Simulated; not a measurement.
## Cost against result

Saddle point of CH6AlBrO, closed shell (CH₄AlBrO ([CH3][Al]([OH])[Br]) + H₂ → CH₅AlO ([CH3][AlH][OH]) + HBr (still joined by a long Al–Br bond); bonds formed: Al1–H6, Br2–H5; bonds broken: H5–H6; bonds weakened to dative contacts: Al1–Br2), PBE0-D4/def2-TZVP structure:

```
10
angstrom
Al -0.2589 -0.2862 -0.3429
Br 0.1216 2.5264 -0.8591
C 0.7424 -0.5385 1.2945
O -1.9342 -0.5463 -0.3827
H 0.4784 1.3090 -1.6400
H 0.4955 -0.2040 -1.7869
H 1.7046 -0.0222 1.2622
H 0.1811 -0.1635 2.1542
H 0.9405 -1.6004 1.4694
H -2.4712 -0.4742 -1.1687
```

Barriers are electronic and count from the start structure reached by relaxing down the imaginary mode.

Computed with an electronic-structure code (basis: as named in each row); correlated methods freeze the cores. Filled d shells of the heavier atoms are correlated. The def2 sets are not built for correlating such inner shells, so the correlated values are less sure here. B3LYP uses VWN-RPA correlation. Extrapolation: Hartree–Fock as exp(−7.88 √X), correlation as X^−2.97.

Times are rough, for one single point on 8 threads of a shared host (Arm Neoverse V1).

The estimate by CCSD(T) at an estimated basis limit (MP2 extrapolated from triple and quadruple zeta, plus CCSD(T) − MP2 in triple zeta) is 37.58 kcal/mol.

```
      method       basis  time (s)  barrier (kcal/mol)  method less estimate
          HF      STO-3G   under 1               55.37                 17.79
      PBE-D4      STO-3G   under 1               40.65                  3.07
       SPW92    def2-SVP   under 1               26.87                -10.71
      PBE-D4    def2-SVP   under 1               30.34                 -7.24
    B3LYP-D4       6-31G   under 1               38.12                  0.54
     PBE0-D4    def2-SVP   under 1               32.94                 -4.63
       SPW92  def2-TZVPP   under 1               28.10                 -9.48
      PBE-D4  def2-TZVPP         1               32.09                 -5.49
     BLYP-D4  def2-TZVPP         1               33.63                 -3.94
    B3LYP-D4  def2-TZVPP         2               35.31                 -2.26
    BHLYP-D4  def2-TZVPP         2               37.96                  0.38
     PBE0-D4  def2-TZVPP         2               34.43                 -3.14
CAM-B3LYP-D4  def2-TZVPP         2               35.74                 -1.83
   r2SCAN-D4  def2-TZVPP         3               35.01                 -2.56
     wB97M-V    def2-SVP         3               34.55                 -3.03
  r2SCAN0-D4  def2-TZVPP         3               36.45                 -1.13
      B2PLYP  def2-TZVPP         3               36.73                 -0.85
    PBE-QIDH  def2-TZVPP         3               37.02                 -0.56
     CCSD(T)    def2-SVP         3               35.84                 -1.74
  RPA on PBE  def2-TZVPP         4               35.64                 -1.94
     wB97X-V  def2-TZVPP         4               36.77                 -0.81
      B97M-V  def2-TZVPP         5               33.27                 -4.31
     wB97M-V  def2-TZVPP         5               36.95                 -0.63
         MP2  def2-QZVPP        11               38.74                  1.17
     CCSD(T)  def2-TZVPP        85               36.86                 -0.71
```

All methods are single points on the PBE0-D4 structures.

No T1 diagnostic of these runs exceeds 0.010.

Labels in which every atom is bracketed show which atoms are joined, not bond orders.
